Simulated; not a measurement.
`[F][Zn][C]1=CC1` + CH₃SH → `C[S][Zn][F]` + `C1=CC1` at 700 K and 1 bar (ligand exchange at a Zn–C bond).

Gas-phase electronic energies from the program, PBE0-D4/def2-TZVP geometries. CCSD(T)/CBS is the MP2 limit (def2-TZVPP, def2-QZVPP) plus CCSD(T) − MP2 in def2-TZVPP, frozen cores. This one scheme is used for every species. Scalar relativity is left out up to krypton. One conformer a species, not always the lowest.

```
          species  CCSD(T)/CBS energy (Eh)  H − E (kJ/mol)  S (J/(mol·K))
`[F][Zn][C]1=CC1`              -1994.07751           191.9          422.1
            CH₃SH               -438.22835           160.2          309.0
    `C[S][Zn][F]`              -2315.86770           166.7          421.2
         `C1=CC1`               -116.45901           189.7          305.0
```

H − E and S are ideal-gas, rigid-rotor, harmonic terms from PBE0-D4/def2-TZVP, for one conformer and one mirror image of each species. 1 Eh = 2625.50 kJ/mol, R = 8.31446 J/(mol·K).

Problem. By hand: ΔE, ΔH, ΔS and ΔG.

Solution. ΔE = (-2315.86770) + (-116.45901) − (-1994.07751) − (-438.22835) = -0.02085 Eh = -54.7 kJ/mol. Δ(H − E) = 166.7 + 189.7 − 191.9 − 160.2 = 4.3, so ΔH = -50.4 kJ/mol. ΔS = 421.2 + 305.0 − 422.1 − 309.0 = -4.9 J/(mol·K). ΔG = -50.4 − 700 × (-4.9)/1000 = -47.0 kJ/mol.

Problem. By hand: the equilibrium constant, and the temperature at which ΔG would vanish if ΔH and ΔS stayed fixed.

Solution. log₁₀ K = −ΔG/(RT ln 10) = 3.5. ΔG = 0 at ΔH/ΔS = 10286 K, far beyond where these terms or the molecules hold.

The number of gas molecules stays the same, so ΔS is small and ΔH decides. A doubt of 5 kJ/mol in ΔE shifts log₁₀ K by 0.4 here. Other conformers and mirror images would add mixing entropy, several J/(mol·K) or more a flexible species. These are equilibria of isolated gas molecules and say nothing of rates. Largest T1 diagnostic: 0.015 (customary marks: 0.02 for closed shells, 0.045 for open ones).

Wall-clock times of runs on species here (6 to 8 atoms): PBE0-D4/def2-TZVPP single point (4 runs), 0.3 to 2.2 s each; CCSD(T)/def2-TZVPP single point (2 runs), 1.4 to 1.8 s each; PBE0-D4/def2-TZVP relaxation (4 runs), 1.4 to 31 s each; CCSD(T)/def2-QZVPP single point, 14 s; PBE0-D4/def2-TZVP vibrational analysis (4 runs), 7.5 to 83 s each. They ran on 4 threads of various AMD EPYC, Arm Neoverse and Intel Xeon processors. The hosts were shared, so the times are rough. The program was a development build.
